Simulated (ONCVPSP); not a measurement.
## curium (Cm): one change to an ONCV potential, before and after

ONCVPSP 4.0.1 input, shortened (lines: element, Z, core and valence counts, functional; n l f; lmax; l rc ep ncon nbas qcut; lloc lpopt rc5 dvloc0; l nproj debl; icmod fcfact rcfact), LDA (Perdew-Wang 92), scalar-relativistic:

```
  Cm 96.00   13    5  -001012      upf
    1    0    2.00
    2    0    2.00
    2    1    6.00
    3    0    2.00
    3    1    6.00
    3    2   10.00
    4    0    2.00
    4    1    6.00
    4    2   10.00
    4    3   14.00
    5    0    2.00
    5    1    6.00
    5    2   10.00
    5    3    7.00
    6    0    2.00
    6    1    6.00
    6    2    2.00
    7    0    1.00
    3
    0    2.05    0.00    4    8    5.10
    1    2.20    0.00    4    8    6.60
    2    2.55    0.00    4    8    3.60
    3    1.55    0.00    4    8    9.70
    4    5    1.05    0.00
    0    2    2.30
    1    2    2.00
    2    1    2.10
    3    2    0.50
    3    5.00    1.60
```

Change: core correction Teter function, fcfact 5, rcfact 0.96.

Cutoffs: the cutoffs (Ha) at which the residual kinetic energy of the hardest occupied pseudo-wave falls to 1 and 0.1 mHa per electron; they do not see the model core or the augmentation charge, which bear on the density cutoff. Errors are all-electron minus pseudo energies relative to the spin-unpolarised reference configuration.

**Question.** How do hardness, ghosts and transferability respond?

**Answer.** The potential gets neither clearly harder nor softer (42 Ha and 50 Ha → 42 Ha and 50 Ha); both files keep a bound ghost (d, p, s); of the 3 tests that both files solve, the error grows in 0 and shrinks in 3 by more than 15 % and 0.3 meV (median size 4.3 → 3.2 meV). A model core, the more so a compact one, raises the density cutoff, which this test does not measure.

```tsv
quantity	base	changed
cutoff, loose	42 Ha	42 Ha
cutoff, tight	50 Ha	50 Ha
bound ghosts	s, p, d	s, p, d
GHOST(+) flags under 300 eV	none	none
tests with a reliable result	3 of 4	3 of 4
error for 5f7 6s2 6p6 6d1 7s2, meV [ΔE -2.59 eV]	-2.7	-1.0
error for 5f7 6s2 6p6 6d1 7s1, meV [ΔE 4.78 eV]	-4.3	-3.2
error for 5f7 6s2 6p6 6d1 7s0, meV [ΔE 17.92 eV]	-11	-8.9
s: phases at 2.08 bohr within 0.05 rad from the reference energy up to (Ha; the scan ends near 5)	to the end of the scan	to the end of the scan
p: phases at 2.23 bohr within 0.05 rad from the reference energy up to (Ha; the scan ends near 5)	to the end of the scan	to the end of the scan
d: phases at 2.59 bohr within 0.05 rad from the reference energy up to (Ha; the scan ends near 5)	to the end of the scan	to the end of the scan
f: phases at 1.57 bohr within 0.05 rad from the reference energy up to (Ha; the scan ends near 5)	3.5	3.5
rms error of d²Exc/dni dnj with the model core, mHa	1.65	3.28
```

 A true bound ghost makes a file unfit for plane-wave use even where its test errors are small: the radial tests pick states by their node count and pass the ghost by.

Of two timed runs behind this, the shorter needed 11 s of wall time and the longer 12 s, on one thread (processor not recorded).
